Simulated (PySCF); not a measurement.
**Computed structure and properties of [W(Cp)(CO)2]2+**

System: [W(Cp)(CO)2]2+ (quartet); start: template (Cs). Method: PySCF 2.14.0, UKS BP86, W def2-SVP with ECP60, C def2-SVP, H def2-SVP, O def2-SVP; non-relativistic Hamiltonian with scalar-relativistic core potentials where named; density fitting; no spin-orbit coupling.

Input of the relaxation:

```python
mol = gto.M(atom='''
W      0.00000     0.00000    -0.05897
C      0.00000     1.21000     1.73033
C     -1.15080     0.37390     1.73033
C     -0.71120    -0.97890     1.73033
C      0.71120    -0.97890     1.73033
C      1.15080     0.37390     1.73033
H      0.00000     2.30000     1.78033
H     -2.18740     0.71070     1.78033
H     -1.35190    -1.86070     1.78033
H      1.35190    -1.86070     1.78033
H      2.18740     0.71070     1.78033
C      1.48190     0.00000    -1.38297
O      2.33940     0.00000    -2.14917
C     -1.48190     0.00000    -1.38297
O     -2.33940     0.00000    -2.14917''',
    basis={'W': 'def2-SVP', 'C': 'def2-SVP', 'H': 'def2-SVP', 'O': 'def2-SVP'},
    ecp={'W': 'def2-SVP'},
    charge=2, spin=3)
mf = dft.UKS(mol, xc='B88,P86')
mf.grids.atom_grid = (50, 194)
mf = mf.density_fit()  # fitting sets: W def2-universal-JKFIT, C def2-universal-JKFIT, H def2-universal-JKFIT, O def2-universal-JKFIT
mf.conv_tol = 1e-08; mf.max_cycle = 55
mf.kernel(dm0)  # dm0: converged density of the start geometry
# quasi-Newton relaxation in Cartesian coordinates to a largest gradient under 0.00045 Eh/bohr, steps kept in the point group
```

Run from Python with OMP_NUM_THREADS=4; the lines above give its settings. Where DIIS fails, smearing, a level shift and second-order steps follow.
It took 19 min on 4 threads of Intel(R) Xeon(R) Processor @ 2.50GHz (Skylake/Cascade Lake) (shared host), from the converged density of the start.

Course of the relaxation:

```
step  energy above end (eV)  largest force component within the symmetry (eV/Å)
   0                 1.5557                                               3.772
   1                 0.5990                                               1.854
   2                 0.1796                                               1.942
   3                 0.0575                                               0.370
   4                 0.0397                                               0.158
   5                 0.0349                                               0.074
   6                 0.0336                                               0.056
   7                 0.0328                                               0.047
  26                 0.0016                                               0.078
  27                 0.0007                                               0.060
  28                 0.0004                                               0.031
  29                 0.0002                                               0.023
  30                 0.0001                                               0.024
  31                 0.0000                                               0.017
```
(The steps between are left out.)

Relaxed geometry (Cs):

```xyz
15

W     0.0000    0.3082   -0.1948
C     0.0000    1.2622    1.9646
C    -1.1700    0.4300    1.8568
C    -0.7274   -0.9136    1.6122
C     0.7274   -0.9136    1.6122
C     1.1700    0.4300    1.8568
H     0.0000    2.3550    2.1204
H    -2.2165    0.7684    1.9362
H    -1.3689   -1.8029    1.4904
H     1.3689   -1.8029    1.4904
H     2.2165    0.7684    1.9362
C     1.7003   -0.1024   -1.4997
O     2.6186   -0.3422   -2.1258
C    -1.7003   -0.1024   -1.4997
O    -2.6186   -0.3422   -2.1258
```

```csv
contact,Å
W1–C4 (Cp),2.299
W1–C12 (CO),2.182
W1–C14 (CO),2.182
```

On the finer grid (75, 302):

The HOMO is -16.12 eV, the LUMO is -14.81 eV and the dipole about the centre of mass is 2.41 D. The spin squared is 3.775. The set of Mulliken populations of W1 outside the core potential is s 2.65, p 6.17, d 4.33, f 0.06 and the D3(BJ) dispersion energy (not in the energies) is -0.847 eV.

| atom | Mulliken (e) | Löwdin (e) | spin (e) |
| --- | --- | --- | --- |
| W1 | 0.79 | 0.23 | 2.74 |
| C2 | -0.03 | 0.09 | -0.06 |
| C3 | 0.05 | 0.07 | 0.07 |
| C4 | -0.05 | 0.08 | -0.05 |
| C5 | -0.05 | 0.08 | -0.05 |
| C6 | 0.05 | 0.07 | 0.07 |
| H7 | 0.17 | 0.11 | 0.01 |
| H8 | 0.16 | 0.11 | 0.00 |
| H9 | 0.17 | 0.11 | 0.01 |
| H10 | 0.17 | 0.11 | 0.01 |
| H11 | 0.16 | 0.11 | 0.00 |
| C12 | 0.02 | 0.15 | 0.01 |
| O13 | 0.18 | 0.26 | 0.12 |
| C14 | 0.02 | 0.15 | 0.01 |
| O15 | 0.18 | 0.26 | 0.12 |

No frequency check is given here. The steps kept the symmetry Cs of the start, so a lower state may lie off it.

Taking off one Cp (charge -1, singlet; the rest: quartet) in vacuum, both parts rigid, costs 27.01 eV; the small basis without counterpoise inflates it. Most of it is the attraction of opposite charges; other ways to part are cheaper, and one spin state was tried for the rest.

Rigid scan of Cp along the line from its metal, all other atoms held (where the atom bridges, its other bond changes as well):

```
distance to the ring centre (Å)  energy (eV)
                           1.70        1.321
                           1.80        0.525
                           1.90        0.118
                           2.00        0.000
                           2.10        0.090
                           2.20        0.324
                           2.40        1.029
```

Taking off one CO (charge 0, singlet; the rest: quartet) in vacuum, both parts rigid, costs 2.03 eV; the small basis without counterpoise inflates it. Parting with an electron moved from the ligand to the metal can be far cheaper, even downhill.

Rigid scan of CO along the line from its metal, all other atoms held (where the atom bridges, its other bond changes as well):

(distance to C12 (Å), energy (eV)): (1.88, 0.647), (1.98, 0.240), (2.08, 0.050), (2.18, 0.000), (2.28, 0.036), (2.38, 0.122), (2.58, 0.360)

One start shape was tried, so this needn't be the lowest isomer.

Open shells may have lower solutions than the one found.
